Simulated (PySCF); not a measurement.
Method: PBE0/[At def2-SVP with ECP60, I def2-SVP with ECP28], scalar-relativistic core potentials, density fitting, no spin–orbit coupling, PySCF.

```xyz
4
charge 0 multiplicity 1, angstrom
At    0.0000    0.0000    0.0000
I     0.0000    0.0000    2.9145
I     2.5241    0.0000   -1.4573
I    -2.5241    0.0000   -1.4573
```

AtI₃ (singlet), along the line from At1 (at 0) through I2 (at 2.915 Å). Core electrons replaced by a potential are absent, the electrostatic potential uses the reduced nuclear charge, and values within about 0.7 Å of such atoms have no physical meaning.

**Question.** Tabulate the fields along this line at -1.02, -0.73, 0.87, 1.17, 1.46, 1.75, 2.04, 3.64, 3.93, 4.23, 4.52 Å.

**Answer.** 
```tsv
distance (Å)	electron density (e/Å³)	electron localisation function	electrostatic potential (V)
-1.02	0.638	0.369	23.9
-0.73	2.88	0.427	64.2
0.87	1.27	0.314	38
1.17	0.476	0.415	15.9
1.46	0.342	0.441	9.84
1.75	0.469	0.566	13.4
2.04	0.952	0.265	31.9
3.64	1.93	0.259	52.8
3.93	0.554	0.502	18.6
4.23	0.207	0.632	7.28
4.52	0.0723	0.468	3.17
```

On a grid of 0.15 Å the density has a local minimum along the bond near 1.46 Å from At, at 0.34 e/Å³, where the ELF is 0.44.

No spin–orbit coupling is included, which matters more the heavier the element.

Time and hardware: the PySCF run behind this (4 atoms in its input) took 1.9 s (wall time) on 2 threads of Arm Neoverse V1. The host was shared, so the time is rough.
